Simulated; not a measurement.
Reaction (redistribution): `S[SiH2][CH2][GeH3]` + `[OH][Zr]([F])([Cl])[Cl]` → `O[SiH2][CH2][GeH3]` + `[F][Zr]([SH])([Cl])[Cl]`

Calculated with an electronic-structure code (gas phase, PBE0-D4/def2-TZVP geometries, no zero-point term in ΔE). CBS: MP2 limit from def2 TZ/QZ plus the TZ coupled-cluster correction, frozen cores. DFT in def2-TZVPP. B3LYP here is the variant with VWN-RPA as its local correlation; programs differ in this. def2 core potentials past Kr. For Ge, Zr outer-core shells are correlated without core-valence functions, which leaves a few kJ/mol of doubt a bond. Scalar relativity is left out up to krypton. Each species was taken in one conformer, which may not be the lowest.

(1) Is it downhill or uphill in electronic energy at CCSD(T)/CBS, and by how much? (Estimate.)

(2) What do these levels give: r2SCAN-D4, PBE0-D4, ωB97X-V, ωB97M-V, B2PLYP, PBE, r2SCAN, B3LYP, HF/def2-TZVPP, HF/def2-QZVPP, MP2/def2-QZVPP, HF/CBS(def2)? (Estimate.)

Largest T1 diagnostic among the species: 0.017.

Results:

(1) The calculation gave: Uphill: ΔE = +14.7 kJ/mol.

(2) Computed: r2SCAN-D4 13.9, PBE0-D4 18.7, ωB97X-V 23.4, ωB97M-V 20.1, B2PLYP 12.2, PBE 17.2, r2SCAN 13.3, B3LYP 12.3, HF/def2-TZVPP 12.5, HF/def2-QZVPP 11.0, MP2/def2-QZVPP 13.2, HF/CBS(def2) 10.8 kJ/mol.

The D4 term adds +3.9 kJ/mol with B3LYP and +2.1 kJ/mol with PBE0; it sums over pairs of atoms, weighted by their polarisabilities, and B3LYP, whose exchange is more repulsive, gets the larger term.

Wall times of runs on species here (6 to 12 atoms): PBE0-D4/def2-TZVPP single point (4 runs), 0.95 to 3.7 s each; wB97X-V/def2-TZVPP single point (4 runs), 2.6 to 11 s each; MP2/def2-QZVPP single point (4 runs), 3.4 to 26 s each; CCSD(T)/def2-TZVPP single point (4 runs), 38 s to 3.2 min each. They ran on 4 threads of various AMD EPYC, Arm Neoverse and Intel Xeon processors. The hosts were shared, and the program was a development build.
